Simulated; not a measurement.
The nuclear charge of neutral einsteinium is varied continuously with 99 electrons held in [Rn] 5f11 7s2. Method: scalar-relativistic Kohn-Sham, PBE, spin-polarised, spherical densities, finite nucleus; open shells are filled with parallel spins first (spin-orbit coupling, left out, can overturn this in heavy ions); Fermi nuclear charge, rms radius 5.85 fm (estimated from 0.836 A^(1/3) + 0.57 fm); computed with a radial shooting solver on a logarithmic mesh with Libxc functionals. By the Hellmann-Feynman theorem dE/dZ = E(electron-nucleus)/Z, the electronic potential at the nucleus (averaged over a nucleus of fixed radius). The scalar-relativistic energy here is not variational (the density holds large components alone), so the two differ by a part that grows with Z.

Z      E (hartree)  E(electron-nucleus)/Z (hartree)  HOMO  e(HOMO) (eV)  <r> HOMO (bohr)
98.75  -33572.6174                         -872.525    5f        -0.919            1.215
99     -33794.5682                         -876.495    5f        -3.643            1.178
99.25  -34017.5486                         -880.474    7s        -5.519            3.741
99.5   -34241.5612                         -884.463    7s        -7.225            3.579
99.75  -34466.6091                         -888.464    7s        -9.039            3.440
100    -34692.6958                         -892.477    7s       -10.950            3.319

The central difference of E at Z = 99 is -889.862 hartree, to compare with the third column; the second derivative is -16.5 hartree.

Time and hardware: 6 timed runs behind this took 0.45 to 0.67 s of wall time each (median 0.47 s), on one thread (processor not recorded).
